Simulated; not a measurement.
`C=C[CH2][Al]([Cl])[Cl]` + HBr → `[Cl][Al]([Cl])[Br]` + propene at 298.15 K and 1 bar (ligand exchange at the Al–C bond).

Program: an electronic-structure code. Geometries: PBE0-D4/def2-TZVP. ΔE: electronic, gas phase. CCSD(T)/CBS is the MP2 limit (def2-TZVPP, def2-QZVPP) plus CCSD(T) − MP2 in def2-TZVPP, frozen cores. For Br outer-core shells are correlated without core-valence functions, which leaves a few kJ/mol of doubt a bond. Scalar relativity is left out up to krypton. One conformer a species, not always the lowest.

```
                 species  CCSD(T)/CBS energy (Eh)  H − E (kJ/mol)  S (J/(mol·K))
`C=C[CH2][Al]([Cl])[Cl]`              -1278.87133           216.3          382.1
                     HBr              -2573.91920            24.6          198.6
    `[Cl][Al]([Cl])[Br]`              -3735.10209            28.6          334.5
                  `C=CC`               -117.74610           222.5          264.5
```

H − E and S are ideal-gas, rigid-rotor, harmonic terms from PBE0-D4/def2-TZVP, for one conformer and one mirror image of each species. 1 Eh = 2625.50 kJ/mol, R = 8.31446 J/(mol·K).

Question: By hand: ΔE, ΔH, ΔS and ΔG.

Answer: ΔE = (-3735.10209) + (-117.74610) − (-1278.87133) − (-2573.91920) = -0.05766 Eh = -151.4 kJ/mol. Δ(H − E) = 28.6 + 222.5 − 216.3 − 24.6 = 10.2, so ΔH = -141.2 kJ/mol. ΔS = 334.5 + 264.5 − 382.1 − 198.6 = 18.3 J/(mol·K). ΔG = -141.2 − 298.15 × (18.3)/1000 = -146.7 kJ/mol.

Question: By hand: the equilibrium constant, and the temperature at which ΔG would vanish if ΔH and ΔS stayed fixed.

Answer: log₁₀ K = −ΔG/(RT ln 10) = 25.7. ΔH and −TΔS have one sign here, so there is no such temperature.

ΔH outweighs TΔS. A doubt of 5 kJ/mol in ΔE shifts log₁₀ K by 0.9 here. Other conformers and mirror images would add mixing entropy, several J/(mol·K) or more a flexible species. These are equilibria of isolated gas molecules and say nothing of rates. Largest T1 diagnostic: 0.010 (customary marks: 0.02 for closed shells, 0.045 for open ones).

Wall-clock times of runs on species here (2 to 11 atoms): PBE0-D4/def2-TZVPP single point (4 runs), 0.5 to 8.5 s each on 2 to 4 threads; CCSD(T)/def2-QZVPP single point, 6.5 s on 2 threads; MP2/def2-QZVPP single point (3 runs), 7.5 to 52 s each on 2 to 4 threads; CCSD(T)/def2-TZVPP single point (4 runs), 0.89 s to 5.8 min each on 2 to 4 threads; PBE0-D4/def2-TZVP relaxation (4 runs), 2.5 to 80 s each on 2 to 4 threads; PBE0-D4/def2-TZVP vibrational analysis (4 runs), 3.5 s to 5 min each on 2 to 4 threads. They ran on AMD EPYC 7R13 or Arm Neoverse V1 (where recorded). Some hosts were shared, and the program was a development build.
